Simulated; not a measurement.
Relaxation of ZrCp2MeH (C11H14Zr) (charge 0, singlet) with RKS r2SCAN-D4/def2-SVP.

Positions (Å) and forces (eV/Å) at steps 18, 19, 20, 21, 22, 23, 24, 25, 28 of 28:

```xyz
26
step=18 energy=-12902.5397 eV
Zr    0.335   -0.136   -0.001    0.008    0.010   -0.034
C     0.425    0.421    2.463   -0.007    0.001   -0.015
C     0.323   -0.993    2.380   -0.005    0.000    0.006
C    -0.947   -1.305    1.822   -0.006   -0.003    0.000
C    -1.633   -0.086    1.575    0.007    0.010   -0.004
C    -0.781    0.983    1.961   -0.003   -0.001    0.013
H     1.282    0.983    2.835    0.001   -0.010   -0.001
H     1.080   -1.714    2.688   -0.010    0.008   -0.004
H    -1.324   -2.309    1.616    0.004    0.014    0.001
H    -2.637    0.012    1.160    0.013    0.000    0.005
H    -1.009    2.047    1.884    0.006   -0.011    0.006
C     0.616   -0.216   -2.525    0.013   -0.002   -0.011
C    -0.271    0.856   -2.254   -0.004    0.015    0.007
C    -1.452    0.312   -1.682   -0.004    0.010   -0.005
C    -1.298   -1.106   -1.626    0.002   -0.013    0.008
C    -0.022   -1.431   -2.154   -0.001   -0.010    0.006
H     1.625   -0.124   -2.930    0.000   -0.005    0.001
H    -0.071    1.913   -2.425   -0.001   -0.004    0.000
H    -2.334    0.876   -1.377    0.002   -0.002   -0.001
H    -2.037   -1.815   -1.251    0.001   -0.004    0.001
H     0.398   -2.431   -2.251    0.001    0.004    0.004
C     1.807    1.567   -0.022   -0.004    0.033    0.054
H     2.172    1.913   -1.003   -0.015   -0.009    0.035
H     2.626    0.958    0.437   -0.024    0.030   -0.027
H     1.673    2.446    0.633    0.021   -0.063   -0.046
H     1.453   -1.622    0.049    0.004    0.002    0.001
26
step=19 energy=-12902.5427 eV
Zr    0.334   -0.126   -0.002    0.018    0.007    0.034
C     0.442    0.394    2.471   -0.037   -0.006   -0.005
C     0.307   -1.016    2.367   -0.010    0.010   -0.006
C    -0.971   -1.289    1.804   -0.004   -0.001   -0.005
C    -1.628   -0.049    1.577    0.022    0.023    0.010
C    -0.752    0.993    1.984    0.001   -0.022   -0.013
H     1.313    0.932    2.847   -0.006   -0.027   -0.003
H     1.046   -1.760    2.665   -0.021    0.026   -0.010
H    -1.372   -2.280    1.584    0.012    0.033    0.008
H    -2.631    0.080    1.166    0.030   -0.007    0.015
H    -0.955    2.064    1.925    0.013   -0.029    0.005
C     0.624   -0.229   -2.522    0.032   -0.004    0.001
C    -0.273    0.837   -2.266   -0.021    0.022   -0.002
C    -1.451    0.289   -1.693   -0.002    0.005   -0.004
C    -1.285   -1.127   -1.622   -0.017   -0.001    0.005
C    -0.004   -1.446   -2.140    0.009   -0.017   -0.004
H     1.633   -0.132   -2.925    0.002   -0.007    0.000
H    -0.082    1.895   -2.448   -0.002   -0.006   -0.003
H    -2.340    0.848   -1.399    0.005   -0.003    0.001
H    -2.020   -1.838   -1.242    0.003   -0.011    0.000
H     0.426   -2.443   -2.225    0.000    0.008    0.002
C     1.773    1.601   -0.022    0.054    0.075    0.074
H     2.097    1.993   -1.002   -0.011   -0.021    0.096
H     2.608    0.955    0.365   -0.093    0.079   -0.059
H     1.680    2.445    0.688    0.029   -0.134   -0.124
H     1.481   -1.589    0.066   -0.006    0.008   -0.013
26
step=20 energy=-12902.5442 eV
Zr    0.333   -0.117    0.001    0.012    0.003   -0.017
C     0.453    0.372    2.480   -0.045   -0.008   -0.025
C     0.291   -1.035    2.359   -0.024    0.015   -0.005
C    -0.991   -1.276    1.792    0.007    0.014    0.000
C    -1.626   -0.020    1.581    0.042    0.021    0.006
C    -0.730    1.000    2.001   -0.003   -0.038    0.006
H     1.335    0.889    2.862   -0.017   -0.034   -0.011
H     1.016   -1.796    2.648   -0.030    0.037   -0.012
H    -1.413   -2.257    1.561    0.018    0.047    0.013
H    -2.627    0.134    1.173    0.045   -0.010    0.019
H    -0.912    2.076    1.955    0.015   -0.048    0.005
C     0.633   -0.237   -2.517    0.017    0.005   -0.002
C    -0.275    0.824   -2.274   -0.013    0.013    0.007
C    -1.450    0.269   -1.700    0.001    0.005    0.000
C    -1.272   -1.144   -1.617   -0.009    0.003    0.007
C     0.013   -1.457   -2.128    0.004   -0.010    0.004
H     1.643   -0.134   -2.917    0.000   -0.006    0.000
H    -0.094    1.881   -2.465   -0.003   -0.011   -0.001
H    -2.345    0.823   -1.414    0.007   -0.006   -0.003
H    -2.003   -1.858   -1.235    0.005   -0.010   -0.002
H     0.453   -2.451   -2.203   -0.004    0.014    0.000
C     1.747    1.627   -0.028    0.126    0.107    0.109
H     2.042    2.057   -1.003   -0.023   -0.051    0.163
H     2.593    0.955    0.301   -0.160    0.133   -0.079
H     1.690    2.441    0.724    0.033   -0.197   -0.200
H     1.496   -1.567    0.062   -0.003    0.011    0.017
26
step=21 energy=-12902.5470 eV
Zr    0.331   -0.114    0.000    0.008    0.014    0.069
C     0.458    0.364    2.480   -0.020    0.002   -0.009
C     0.284   -1.040    2.355   -0.007   -0.007    0.003
C    -1.000   -1.268    1.788    0.008   -0.011   -0.015
C    -1.624   -0.006    1.582    0.009    0.029   -0.009
C    -0.720    1.003    2.006   -0.006   -0.003    0.000
H     1.345    0.870    2.863   -0.012   -0.027   -0.009
H     1.003   -1.808    2.640   -0.023    0.028   -0.006
H    -1.430   -2.245    1.554    0.011    0.033    0.009
H    -2.623    0.157    1.175    0.030   -0.006    0.015
H    -0.893    2.080    1.966    0.012   -0.035    0.003
C     0.636   -0.238   -2.516    0.010    0.006    0.000
C    -0.279    0.818   -2.277   -0.007    0.007    0.004
C    -1.451    0.259   -1.704    0.000   -0.006   -0.009
C    -1.266   -1.153   -1.618   -0.007    0.006   -0.003
C     0.022   -1.460   -2.126    0.004   -0.008    0.008
H     1.646   -0.132   -2.915    0.000   -0.004   -0.002
H    -0.102    1.876   -2.472   -0.002   -0.009    0.000
H    -2.350    0.809   -1.420    0.006   -0.005   -0.001
H    -1.993   -1.871   -1.235    0.005   -0.006   -0.002
H     0.467   -2.452   -2.197   -0.001    0.008    0.002
C     1.737    1.636   -0.027    0.104    0.094    0.064
H     2.014    2.091   -0.995   -0.017   -0.046    0.124
H     2.585    0.951    0.262   -0.121    0.092   -0.053
H     1.705    2.429    0.746    0.011   -0.150   -0.160
H     1.498   -1.558    0.084    0.005    0.004   -0.023
26
step=22 energy=-12902.5517 eV
Zr    0.328   -0.104    0.006    0.001   -0.006   -0.027
C     0.468    0.338    2.489    0.016    0.031    0.024
C     0.259   -1.059    2.349    0.011   -0.044   -0.013
C    -1.028   -1.249    1.778    0.008   -0.036    0.004
C    -1.620    0.030    1.587   -0.033    0.031   -0.018
C    -0.694    1.011    2.026   -0.001    0.039    0.012
H     1.369    0.815    2.877   -0.008   -0.009   -0.004
H     0.958   -1.846    2.627   -0.005    0.007   -0.004
H    -1.482   -2.211    1.534   -0.002    0.011    0.003
H    -2.616    0.221    1.184    0.008    0.003    0.005
H    -0.841    2.092    2.000    0.006   -0.013   -0.002
C     0.647   -0.236   -2.507   -0.019    0.010    0.007
C    -0.286    0.808   -2.278    0.005   -0.011   -0.008
C    -1.453    0.233   -1.709    0.006   -0.007    0.005
C    -1.246   -1.177   -1.614    0.010    0.003    0.000
C     0.050   -1.465   -2.113   -0.004    0.002   -0.002
H     1.657   -0.116   -2.903   -0.002    0.001    0.004
H    -0.127    1.867   -2.477   -0.003   -0.008    0.000
H    -2.362    0.770   -1.433    0.004   -0.006   -0.003
H    -1.963   -1.905   -1.233    0.006    0.003   -0.002
H     0.511   -2.450   -2.178   -0.001    0.005    0.000
C     1.711    1.658   -0.043    0.072    0.064    0.052
H     1.964    2.146   -0.999   -0.023   -0.033    0.055
H     2.558    0.949    0.183   -0.056    0.035   -0.019
H     1.728    2.417    0.758   -0.006   -0.075   -0.075
H     1.510   -1.535    0.088    0.010    0.003    0.005
26
step=23 energy=-12902.5542 eV
Zr    0.324   -0.093    0.006   -0.023   -0.004    0.017
C     0.495    0.291    2.501   -0.017    0.003   -0.012
C     0.214   -1.092    2.328   -0.045    0.011    0.003
C    -1.083   -1.202    1.756    0.052    0.014    0.004
C    -1.608    0.114    1.593    0.022   -0.002    0.000
C    -0.632    1.037    2.057    0.027   -0.045    0.036
H     1.425    0.709    2.896   -0.077   -0.023   -0.039
H     0.874   -1.920    2.587   -0.034    0.037   -0.013
H    -1.590   -2.134    1.497    0.018    0.056    0.014
H    -2.596    0.365    1.200    0.053   -0.003    0.019
H    -0.722    2.125    2.057    0.004   -0.069   -0.005
C     0.659   -0.232   -2.501   -0.063    0.022    0.003
C    -0.314    0.781   -2.288    0.049   -0.043    0.010
C    -1.462    0.169   -1.719    0.013   -0.036    0.003
C    -1.206   -1.232   -1.611    0.031    0.025   -0.025
C     0.102   -1.479   -2.102   -0.018    0.033    0.008
H     1.667   -0.081   -2.892   -0.024    0.004    0.006
H    -0.192    1.844   -2.497   -0.001   -0.026    0.007
H    -2.391    0.677   -1.452    0.023   -0.023   -0.009
H    -1.899   -1.985   -1.229    0.016    0.029   -0.010
H     0.598   -2.449   -2.157   -0.013    0.028    0.002
C     1.664    1.694   -0.042    0.150    0.026    0.040
H     1.875    2.241   -0.976   -0.016   -0.033    0.043
H     2.509    0.951    0.082   -0.108    0.106   -0.012
H     1.744    2.395    0.808   -0.014   -0.093   -0.113
H     1.544   -1.493    0.098   -0.006    0.006    0.024
26
step=24 energy=-12902.5556 eV
Zr    0.321   -0.092    0.014    0.009   -0.015   -0.048
C     0.491    0.282    2.510   -0.017    0.012   -0.015
C     0.205   -1.099    2.334   -0.040    0.010   -0.020
C    -1.091   -1.202    1.758    0.033    0.022    0.027
C    -1.611    0.116    1.599    0.011   -0.003   -0.001
C    -0.633    1.033    2.069    0.034   -0.026   -0.002
H     1.422    0.696    2.905   -0.044   -0.011   -0.016
H     0.862   -1.929    2.591   -0.024    0.026   -0.007
H    -1.600   -2.132    1.496    0.011    0.036    0.008
H    -2.595    0.372    1.204    0.033   -0.002    0.019
H    -0.718    2.121    2.070    0.001   -0.040    0.002
C     0.664   -0.222   -2.496   -0.031   -0.004    0.015
C    -0.311    0.786   -2.279    0.006   -0.029   -0.009
C    -1.459    0.168   -1.716    0.001   -0.018   -0.002
C    -1.198   -1.232   -1.613    0.013    0.012    0.011
C     0.112   -1.473   -2.101    0.005    0.019    0.000
H     1.672   -0.066   -2.885   -0.013    0.005    0.007
H    -0.192    1.850   -2.484   -0.003   -0.019    0.004
H    -2.391    0.670   -1.452    0.012   -0.013   -0.003
H    -1.890   -1.988   -1.237    0.007    0.015   -0.006
H     0.611   -2.439   -2.159   -0.006    0.015    0.001
C     1.666    1.691   -0.070    0.109    0.014    0.079
H     1.863    2.227   -1.012   -0.015   -0.028    0.052
H     2.514    0.954    0.055   -0.087    0.080   -0.011
H     1.751    2.400    0.772   -0.004   -0.058   -0.070
H     1.539   -1.491    0.127   -0.003    0.000   -0.018
26
step=25 energy=-12902.5571 eV
Zr    0.322   -0.093    0.012    0.000   -0.001   -0.006
C     0.491    0.284    2.506    0.000   -0.003    0.010
C     0.202   -1.096    2.334   -0.006    0.001   -0.016
C    -1.093   -1.198    1.758    0.011   -0.002    0.006
C    -1.609    0.120    1.596   -0.008    0.009   -0.002
C    -0.630    1.035    2.064    0.009    0.000   -0.002
H     1.421    0.697    2.900   -0.011   -0.002   -0.003
H     0.855   -1.928    2.595   -0.006    0.007   -0.005
H    -1.605   -2.126    1.499    0.000    0.012    0.002
H    -2.593    0.378    1.202    0.011    0.002    0.006
H    -0.713    2.122    2.064    0.001   -0.011   -0.002
C     0.661   -0.221   -2.497    0.002    0.000    0.007
C    -0.316    0.783   -2.279   -0.004    0.001   -0.005
C    -1.462    0.162   -1.716   -0.006   -0.003    0.005
C    -1.195   -1.237   -1.613    0.000   -0.002    0.001
C     0.114   -1.473   -2.102    0.007   -0.006   -0.003
H     1.668   -0.061   -2.888   -0.004    0.004    0.001
H    -0.201    1.847   -2.484   -0.002   -0.004    0.000
H    -2.395    0.661   -1.450    0.003   -0.006    0.000
H    -1.884   -1.994   -1.235    0.001    0.004   -0.001
H     0.616   -2.437   -2.160   -0.003    0.005   -0.002
C     1.670    1.689   -0.059    0.050   -0.004    0.018
H     1.855    2.235   -0.997    0.000   -0.008    0.019
H     2.521    0.956    0.049   -0.038    0.029   -0.006
H     1.762    2.389    0.787   -0.013   -0.016   -0.024
H     1.536   -1.495    0.116    0.004   -0.006    0.003
26
step=28 energy=-12902.5598 eV
Zr    0.320   -0.092    0.012    0.000   -0.001    0.007
C     0.511    0.240    2.514   -0.015   -0.016   -0.021
C     0.148   -1.121    2.318   -0.010    0.025    0.012
C    -1.150   -1.143    1.744   -0.002    0.024   -0.009
C    -1.594    0.205    1.600    0.029   -0.012    0.008
C    -0.567    1.057    2.085   -0.009   -0.019    0.006
H     1.463    0.596    2.913   -0.008   -0.008   -0.006
H     0.757   -1.990    2.564   -0.010    0.014   -0.001
H    -1.716   -2.036    1.474    0.012    0.015    0.004
H    -2.564    0.525    1.215    0.017   -0.006    0.005
H    -0.591    2.147    2.103    0.000   -0.016    0.002
C     0.662   -0.194   -2.495   -0.005   -0.008   -0.005
C    -0.362    0.763   -2.274   -0.013   -0.007    0.020
C    -1.478    0.086   -1.713    0.015   -0.005   -0.013
C    -1.146   -1.298   -1.614    0.005    0.008   -0.004
C     0.174   -1.472   -2.106   -0.003    0.017    0.003
H     1.660    0.016   -2.884   -0.013   -0.002    0.002
H    -0.295    1.832   -2.474    0.002   -0.009    0.003
H    -2.433    0.539   -1.446    0.011   -0.006   -0.004
H    -1.800   -2.087   -1.240    0.009    0.004   -0.004
H     0.719   -2.413   -2.169   -0.006    0.010    0.001
C     1.655    1.701   -0.067   -0.013   -0.014   -0.019
H     1.823    2.260   -1.001    0.000    0.003   -0.001
H     2.509    0.973    0.020    0.009   -0.006    0.006
H     1.749    2.390    0.786    0.005    0.012    0.006
H     1.545   -1.485    0.134   -0.004    0.003    0.002
```

In the def2 sets Zr takes a core potential; there is no spin–orbit coupling. The relaxation made no stability test and no search for a lower SCF solution.

Timing: the r2SCAN-D4/def2-SVP relaxation behind this (26 atoms in its input) took 4.2 min of wall time on 4 threads of Arm Neoverse V2. Launch command: `dft run in.yaml --threads 4 --pin off --events-out ev --progress --plain --max-ram 6963MiB`. The host was shared with other jobs. The program was a development build.
